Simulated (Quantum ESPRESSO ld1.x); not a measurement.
Results of a calculation; reference values are marked as such.
Q: The aim is neutral lawrencium in [Rn] 5f14 7s2 7p1. What will ld1.x (Quantum ESPRESSO 7.5) do with this input?

```
 &input
    zed=103.0,
    iswitch=1,
    rel=0,
    dft='PBE',
    config='[Rn] 5f14 7s2 7p1',
    verbosity='high',
    beta=0.005,
    prefix='ld1',
    max_out_wfc=37,
    file_charge='ld1.rho',
 /
```

A: Not converged. So little new potential is mixed in that the limit of 200 iterations comes first; the energy is off by -0.000467 hartree.

Output (excerpt):

```
     Program LD1 v.7.5 starts

     Message from routine scf:
     warning: convergence not achieved
     --------------------------- All-electron run ----------------------------

     atomic number is103.00
     dft =PBE   lsd =0 sic =0 latt =0  beta=0.01 tr2=1.0E-14
     Exchange-correlation= PBE
                           (   1   4   3   4   0   0   0)
     mesh =2031 r(mesh) = 100.01008 a.u. xmin = -7.00 dx = 0.00800
     1 Ry =  13.60569312 eV

     n l     nl                  e(Ry)          e(Ha)          e(eV)
     1 0     1S 1( 2.00)   -9335.215772211   -4667.607886105-127012.0810336
     2 0     2S 1( 2.00)   -1656.295941624    -828.147970812 -22535.0543026
     2 1     2P 1( 6.00)   -1608.638971286    -804.319485643 -21886.6481890
     3 0     3S 1( 2.00)    -432.730507166    -216.365253583  -5887.5984855
     3 1     3P 1( 6.00)    -408.814720321    -204.407360161  -5562.2076289
     4 0     4S 1( 2.00)    -115.387360490     -57.693680245  -1569.9250171
     4 1     4P 1( 6.00)    -103.894787368     -51.947393684  -1413.5605940
     3 2     3D 1(10.00)    -364.119437336    -182.059718668  -4954.0973245
     5 0     5S 1( 2.00)     -25.486027577     -12.743013788   -346.7550701
     5 1     5P 1( 6.00)     -20.714114698     -10.357057349   -281.8298879
     4 2     4D 1(10.00)     -82.344789362     -41.172394681  -1120.3579343
     6 0     6S 1( 2.00)      -3.537835905      -1.768917952    -48.1347096
     5 2     5D 1(10.00)     -12.186977504      -6.093488752   -165.8122760
     4 3     4F 1(14.00)     -52.124730917     -26.062365459   -709.1930930
     6 1     6P 1( 6.00)      -2.217278559      -1.108639279    -30.1676116
     5 3     5F 1(14.00)      -1.925844730      -0.962922365    -26.2024524
     7 0     7S 1( 2.00)      -0.369296016      -0.184648008     -5.0245283
     7 1     7P 1( 1.00)      -0.169110253      -0.084555127     -2.3008622

     final scf error:  4.0E-08 reached in 201 iterations

     Etot =  -67125.855392 Ry,  -33562.927696 Ha, -913293.789088 eV

     Ekin =   67113.791548 Ry,   33556.895774 Ha,  913129.652127 eV
     Encl = -159297.446673 Ry,  -79648.723337 Ha,-2167352.174714 eV
     Eh   =   26107.539538 Ry,   13053.769769 Ha,  355211.171155 eV
     Exc  =   -1049.739806 Ry,    -524.869903 Ha,  -14282.437657 eV
```

Run on one thread of a shared host, so times are rough (Intel(R) Xeon(R) Processor @ 2.60GHz): 0.98 s of CPU time, 1.4 s wall, 201 iterations on 2031 mesh points.
